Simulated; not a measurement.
Es LXXX, configuration [Ne] 3s2 3p5.75 3d2 4p0.25 (fractional occupations, a model configuration). All-electron calculation, scalar-relativistic Kohn-Sham, r2SCAN, spin-polarised, spherical densities, finite nucleus; open shells are filled with parallel spins first (spin-orbit coupling, left out, can overturn this in heavy ions); meta-GGA in the generalised Kohn-Sham scheme; Fermi nuclear charge, rms radius 5.85 fm (estimated from 0.836 A^(1/3) + 0.57 fm). Program: a radial shooting solver on a logarithmic mesh with Libxc functionals.

Normalised radial functions P(r) = r R(r), r in bohr:

| r | 3s down | 3d down |
|---|---|---|
| 0.0007237 | 0.6129 | 0.0001 |
| 0.0009127 | 0.7037 | 0.0001 |
| 0.001151 | 0.8020 | 0.0002 |
| 0.001452 | 0.9058 | 0.0004 |
| 0.001831 | 1.0110 | 0.0008 |
| 0.002327 | 1.1146 | 0.0015 |
| 0.002935 | 1.1997 | 0.0028 |
| 0.003701 | 1.2559 | 0.0051 |
| 0.004668 | 1.2643 | 0.0094 |
| 0.005886 | 1.2015 | 0.0170 |
| 0.007483 | 1.0330 | 0.0314 |
| 0.009437 | 0.7438 | 0.0564 |
| 0.0119 | 0.3152 | 0.0999 |
| 0.01501 | -0.2439 | 0.1741 |
| 0.01893 | -0.8814 | 0.2968 |
| 0.02387 | -1.4836 | 0.4918 |
| 0.03035 | -1.8784 | 0.7977 |
| 0.03827 | -1.8185 | 1.2142 |
| 0.04826 | -1.1586 | 1.7421 |
| 0.06086 | 0.0820 | 2.3205 |
| 0.07676 | 1.5938 | 2.8188 |
| 0.0968 | 2.8124 | 3.0497 |
| 0.1231 | 3.1957 | 2.8399 |
| 0.1552 | 2.6115 | 2.1992 |
| 0.1957 | 1.5481 | 1.3507 |
| 0.2468 | 0.6374 | 0.6193 |
| 0.3113 | 0.1696 | 0.1965 |
| 0.3925 | 0.0264 | 0.0392 |
| 0.499 | 0.0019 | 0.0040 |
| 0.6293 | 0.0001 | 0.0002 |
| 0.7936 | 0.0000 | 0.0000 |

3s down: eigenvalue -12975.0 eV, 2 radial nodes at r = 0.0136, 0.0601 bohr, <r> = 0.126 bohr, 90 % of the charge inside 0.185 bohr. 3d down (empty): eigenvalue -10543.8 eV, 0 radial nodes, <r> = 0.117 bohr, 90 % of the charge inside 0.178 bohr.

The run behind this took 0.18 s of wall time on one thread (processor not recorded).
